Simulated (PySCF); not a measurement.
C5H6Ge.
SMILES: `C#C[C]1=C[CH2][GeH2]1`

The closed-shell ground state was solved at several levels (PySCF, density fitting, gas phase). Geometry: GFN2-xTB; no solvent, vibrations or thermal averaging. The calculation is non-relativistic and has no spin–orbit coupling, an omission that weighs most on germanium.

| level | basis functions | HOMO (eV) | LUMO (eV) | gap (eV) | dipole (D) |
| --- | --- | --- | --- | --- | --- |
| B3LYP/pcJ-1 (pcSseg-1 on Ge) | 236 | -6.68 | -1.04 | 5.64 | 0.92 |
| B3LYP/def2-SVPD | 186 | -6.70 | -1.10 | 5.60 | 0.93 |

Q: What might PBE0/pcSseg-1 (156 basis functions) give for the same quantities?

A: HOMO -6.92 eV, LUMO -0.86 eV, gap 6.06 eV, dipole 0.94 D.

Q: Over all these levels, which gives the widest orbital gap and which the narrowest?

A: PBE0/pcSseg-1 (global hybrid, 25 % exact exchange) has the widest, 6.06 eV, and B3LYP/def2-SVPD (global hybrid, 20 % exact exchange) the narrowest, 5.60 eV. Functional and basis both differ between the two, so the spread mixes both effects.

Q: How far do the dipole and the HOMO energy spread over the levels?

A: The dipole runs from 0.92 to 0.94 D (mean 0.93 D) and the HOMO from -6.92 to -6.68 eV.

Run times: 3 timed runs behind this (inputs of 12 atoms) took 35 to 76 s of wall time each, on one thread of Arm Neoverse N1. Among them: PBE0/pcSseg-1 NMR shielding, 35 s; TDDFT B3LYP/def2-SVPD, 49 s. This isn't a like-for-like benchmark. The hosts were shared with other jobs.
